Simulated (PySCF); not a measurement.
## Electron correlation in Hs⁷⁹⁺ (hassium, charge +79)

[Ar] 3d10 4s1, 2S determinant. Computed with PySCF 2.14 in an uncontracted even-tempered set (17 s from 16 bohr⁻², ratio 2.5; 14 p from 21 bohr⁻², ratio 2.5; 7 d from 37 bohr⁻², ratio 2.5; 4 f from 89 bohr⁻², ratio 2.7; 4 g from 130 bohr⁻², ratio 2.7), with the spin-free X2C one-electron Hamiltonian (Gaussian nucleus). Frozen: [Ne]; 19 electrons correlated; the 26 highest virtual orbitals of each spin left out.

MP2 pair energies summed by pair of shells (mhartree):

```json
{"pair": "3d-3d", "energy": "-434.41", "share (%)": "46.8"}
{"pair": "3p-3d", "energy": "-239.74", "share (%)": "25.9"}
{"pair": "3p-3p", "energy": "-74.20", "share (%)": "8.0"}
{"pair": "3d-4s", "energy": "-60.76", "share (%)": "6.6"}
{"pair": "3s-3d", "energy": "-57.34", "share (%)": "6.2"}
{"pair": "3s-3p", "energy": "-34.00", "share (%)": "3.7"}
{"pair": "3p-4s", "energy": "-18.71", "share (%)": "2.0"}
{"pair": "3s-3s", "energy": "-5.57", "share (%)": "0.6"}
{"pair": "3s-4s", "energy": "-2.69", "share (%)": "0.3"}
```

Total MP2 correlation energy: -927.42 mhartree.

At this charge the one-electron X2C treatment keeps the bare 1/r₁₂, with no two-electron picture change or Breit term. The effect here is smaller than on the frozen 1s shell; and a scalar Hamiltonian misses the large spin-orbit splitting of the p shells, which matters for ns² → np² pairs.
